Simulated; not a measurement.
Reactions of FHMgO (`[OH][Mg][F]`).

Gas-phase electronic energies from the program, PBE0-D4/def2-TZVP geometries. CCSD(T)/CBS is the MP2 limit (def2-TZVPP, def2-QZVPP) plus CCSD(T) − MP2 in def2-TZVPP, frozen cores. This one scheme is used for every species. Functionals use def2-TZVPP. B3LYP here is the variant with VWN-RPA as its local correlation; programs differ in this. def2 core potentials past Kr. For Br, Ga, Ge, Mg, Te outer-core shells are correlated without core-valence functions, which leaves a few kJ/mol of doubt a bond. Scalar relativity is left out up to krypton. One conformer a species, not always the lowest.

```json
{"reaction": "`[OH][Mg][F]` + HBr → `[OH][Mg][Br]` + H–F", "PBE-D4 (kJ/mol)": "-27", "CCSD/CBS(def2) (kJ/mol)": "-35", "ωB97X-V (kJ/mol)": "-30", "B3LYP-D4 (kJ/mol)": "-26", "CCSD(T)/CBS(def2) (kJ/mol)": "-34"}
{"reaction": "`[OH][Mg][F]` + `O[SiH3]` → `[OH][Mg][O][SiH3]` + H–F", "PBE-D4 (kJ/mol)": "30", "CCSD/CBS(def2) (kJ/mol)": "17", "ωB97X-V (kJ/mol)": "28", "B3LYP-D4 (kJ/mol)": "27", "CCSD(T)/CBS(def2) (kJ/mol)": "17"}
{"reaction": "`[OH][Mg][F]` + H₂O → `[OH][Mg][OH]` + H–F", "PBE-D4 (kJ/mol)": "63", "CCSD/CBS(def2) (kJ/mol)": "60", "ωB97X-V (kJ/mol)": "64", "B3LYP-D4 (kJ/mol)": "63", "CCSD(T)/CBS(def2) (kJ/mol)": "60"}
{"reaction": "`[OH][Mg][F]` + `[SiH3]C(Cl)[TeH]` → `[OH][Mg][Cl]` + `FC([SiH3])[TeH]`", "PBE-D4 (kJ/mol)": "10", "CCSD/CBS(def2) (kJ/mol)": "15", "ωB97X-V (kJ/mol)": "5", "B3LYP-D4 (kJ/mol)": "9", "CCSD(T)/CBS(def2) (kJ/mol)": "18"}
{"reaction": "`[OH][Mg][F]` + `CC(C)CF` → `C[CH](C)[Mg][OH]` + `FCF`", "PBE-D4 (kJ/mol)": "231", "CCSD/CBS(def2) (kJ/mol)": "255", "ωB97X-V (kJ/mol)": "249", "B3LYP-D4 (kJ/mol)": "243", "CCSD(T)/CBS(def2) (kJ/mol)": "252"}
{"reaction": "`[OH][Mg][F]` + `[OH][GaH][OH]` → `[F][MgH]` + `[OH][Ga]([OH])[OH]`", "PBE-D4 (kJ/mol)": "59", "CCSD/CBS(def2) (kJ/mol)": "67", "ωB97X-V (kJ/mol)": "60", "B3LYP-D4 (kJ/mol)": "63", "CCSD(T)/CBS(def2) (kJ/mol)": "66"}
{"reaction": "`[OH][Mg][F]` + H–F → `[F][Mg][F]` + H₂O", "PBE-D4 (kJ/mol)": "-62", "CCSD/CBS(def2) (kJ/mol)": "-57", "ωB97X-V (kJ/mol)": "-60", "B3LYP-D4 (kJ/mol)": "-60", "CCSD(T)/CBS(def2) (kJ/mol)": "-57"}
{"reaction": "`[OH][Mg][F]` + NH₃ → `[NH2][Mg][F]` + H₂O", "PBE-D4 (kJ/mol)": "57", "CCSD/CBS(def2) (kJ/mol)": "62", "ωB97X-V (kJ/mol)": "62", "B3LYP-D4 (kJ/mol)": "62", "CCSD(T)/CBS(def2) (kJ/mol)": "61"}
{"reaction": "`[OH][Mg][F]` + `F[SiH](Cl)[NH][GeH2][Cl]` → `[OH][MgH]` + `F[Si](F)(Cl)[NH][GeH2][Cl]`", "PBE-D4 (kJ/mol)": "26", "CCSD/CBS(def2) (kJ/mol)": "26", "ωB97X-V (kJ/mol)": "22", "B3LYP-D4 (kJ/mol)": "23", "CCSD(T)/CBS(def2) (kJ/mol)": "26"}
{"reaction": "`[OH][Mg][F]` + HCl → `[F][Mg][Cl]` + H₂O", "PBE-D4 (kJ/mol)": "-81", "CCSD/CBS(def2) (kJ/mol)": "-81", "ωB97X-V (kJ/mol)": "-81", "B3LYP-D4 (kJ/mol)": "-79", "CCSD(T)/CBS(def2) (kJ/mol)": "-80"}
```

Largest T1 diagnostic: 0.015, for `[OH][GaH][OH]`.

Wall times of runs on species here (2 to 14 atoms): PBE0-D4/def2-TZVPP single point (25 runs), 0.15 to 3.9 s each on 2 to 4 threads, plus one NVIDIA H100 GPU for 2 of the runs; B3LYP-D4/def2-TZVPP single point (25 runs), 0.25 to 5.5 s each on 2 to 4 threads, plus one NVIDIA H100 GPU for 2 of the runs; wB97X-V/def2-TZVPP single point (25 runs), 0.4 to 9 s each on 2 to 4 threads, plus one NVIDIA H100 GPU for 2 of the runs; PBE0-D4/def2-TZVP relaxation (25 runs), 0.65 to 52 s each on 2 to 4 threads, plus one NVIDIA H100 GPU for 2 of the runs; MP2/def2-QZVPP single point (11 runs), 4.3 to 33 s each on 2 to 4 threads, plus one NVIDIA H100 GPU for 2 of the runs; PBE0-D4/def2-TZVP vibrational analysis (22 runs), 0.8 s to 3.3 min each on 2 to 4 threads. They ran on various AMD EPYC and Arm Neoverse processors (where recorded). Some hosts and some GPUs were shared with other jobs. The program was a development build.
